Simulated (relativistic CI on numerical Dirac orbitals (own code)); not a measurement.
Radial parameters of Cf XL

Method of calculation: Dirac-Coulomb-Breit CI, separate exchange-only KLI orbitals for each configuration, model QED (radiative potential, 1s self-energy scaled to tabulated hydrogen-like ionisation energies), unscaled Slater integrals (own radial code, finite nucleus).

Slater integrals F^k, G^k are unscaled and averaged over j, outside the closed core [Ar] 3d10; ζ comes from projecting the Hamiltonian with its Breit term on Σ l·s of the shell.

- 4s2.4p6.4d10.4f13: ζ(4f) = 39446 cm⁻¹; <r>(4f) = 0.2986, <r^2>(4f) = 0.1023 (bohr units).
- 4s2.4p6.4d9.4f14: ζ(4d) = 203170 cm⁻¹; <r>(4d) = 0.3141, <r^2>(4d) = 0.1131 (bohr units).
- 4s2.4p6.4d10.4f12.5s: F^2(4f,4f) = 353310, F^4(4f,4f) = 230310, F^6(4f,4f) = 168420, ζ(4f) = 40062, G^3(4f,5s) = 50137 cm⁻¹; <r>(4f) = 0.2969, <r^2>(4f) = 0.1011, <r>(5s) = 0.5291, <r^2>(5s) = 0.3124 (bohr units).

Averages of the first 10 configurations, taken without configuration mixing, which lowers the lowest level and can move excited configurations by several eV; other configurations of the list can lie among them:

```csv
Configuration,Parity,States,Average energy above the lowest level (eV)
4s2.4p6.4d10.4f13,odd,14,7.4
4s2.4p6.4d9.4f14,even,10,432.5
4s2.4p6.4d10.4f12.5s,even,182,269.7
4s2.4p6.4d10.4f11.5s2,odd,364,546.3
4s2.4p6.4d10.4f12.5p,odd,546,431.4
4s2.4p6.4d10.4f11.5s.5p,even,4368,704.1
4s2.4p5.4d10.4f14,odd,6,882.9
4s2.4p6.4d10.4f12.5d,even,910,611.5
4s2.4p6.4d10.4f11.5p2,odd,5460,870.1
4s2.4p6.4d10.4f11.5s.5d,odd,7280,887.6
```

The run behind this took 3.6 s (wall time) on one thread (processor not recorded).
